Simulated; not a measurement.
C2H3BF, SMILES `C=C[B-]F` (charge -1, multiplicity 1).

Z-matrix (Å, degrees):
```
C
C 1 1.3437
H 2 1.0864 1 123.09
H 2 1.0870 3 116.24 1 179.29
H 1 1.1002 2 116.97 3 1.89
B 1 1.5715 5 115.02 2 -176.56
F 6 1.3815 1 110.92 5 -58.40
```
Charge -1, spin multiplicity 1.

**Question.** Give the natural occupations of the active orbitals, the CASSCF energy and the corrected energy for frozen-core SC-NEVPT2@CASSCF(2e,2o)/aug-cc-pVTZ // B3LYP-D3(BJ)/def2-TZVPD.

**Answer.** 
```yaml
natural_occupations: 1.92, 0.08
CASSCF energy: -201.6492 Ha
corrected_energy: -202.3206 Ha
```
